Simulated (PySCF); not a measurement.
**SiAsH3S2O2**

The system: SiAsH3S2O2, a silylene (divalent Si5, bonded to 2 O); neutral, singlet. The structure, one conformer, was relaxed in the gas phase by PBE0-D3(BJ)/def2-SVP. No frequency run checks that it is a minimum.

SMILES: O[Si]O[As](S)S

```xyz
9

S     1.463   -1.299    0.525
As    0.437    0.072   -0.951
S     2.012    1.638   -1.288
O    -0.442    0.935    0.371
Si   -1.952    0.686    1.034
O    -2.417   -0.624    0.095
H     1.946   -2.113   -0.441
H     2.350    1.750    0.015
H    -3.289   -0.995    0.269
```
Atom numbers follow the order of the file, from 1.

Shieldings: GIAO PBE0/pcSseg-2. Shifts are against computed references at the same level: H TMS (σ 31.24 ppm), Si TMS (σ 341.3 ppm). Core levels by delta-SCF with SCAN, pcX-2 on the ionised atom and pcseg-1 elsewhere, spin-free X2C (2p3/2 is the spin-free 2p value less a third of a first-order spin-orbit splitting); from the vacuum level, for chosen atoms.

(1) Give the NMR and core-level values of the distinct atoms.

(2) Which of O4, O6 holds its core electrons tightest, and by how much against the loosest?

(3) By CAM-B3LYP/def2-SVPD (TDDFT singlets, Tamm-Dancoff triplets, ionisation by delta-SCF), where does absorption start, and what does vertical ionisation take?

Results:

(1) 
| atoms | bonded to | σ (ppm) | δ (ppm) | core level (eV) |
| --- | --- | --- | --- | --- |
| S1 | 1 As + 1 H | 487.9 | - | 2p3/2 169.12 |
| As2 | 1 O + 2 S | 808.4 | - | - |
| S3 | 1 As + 1 H | 442.8 | - | 2p3/2 168.94 |
| O4 | 1 As + 1 Si | 90.6 | - | 1s 537.58 |
| Si5 | 2 O | 263.8 | 77.5 | - |
| O6 | 1 Si + 1 H | 99.9 | - | 1s 538.63 |
| H7 | 1 S | 29.11 | 2.13 | - |
| H8 | 1 S | 28.23 | 3.02 | - |
| H9 | 1 O | 26.06 | 5.19 | - |

Values are those of this one static structure; atoms that internal rotation interchanges would show their mean in an NMR spectrum.

Core levels of Si5 are left out, their hole states being strongly spin-contaminated.

(2) O6 (bonded to 1 Si + 1 H), by 1.05 eV over O4 (bonded to 1 As + 1 Si).

(3) The lowest singlet lies at 4.68 eV (f 0.014), the strongest of the first 6 at 5.07 eV (f 0.086), the lowest triplet at 3.12 eV; vertical ionisation takes 9.12 eV.

Shieldings and excitations lack spin-orbit coupling, which matters at and next to atoms heavier than Zn.

The 3 runs behind this took 5.9 min in all, one thread each of Arm Neoverse V1 on a shared host, launched as `OMP_NUM_THREADS=1 python cluster_run.py task.json out`.
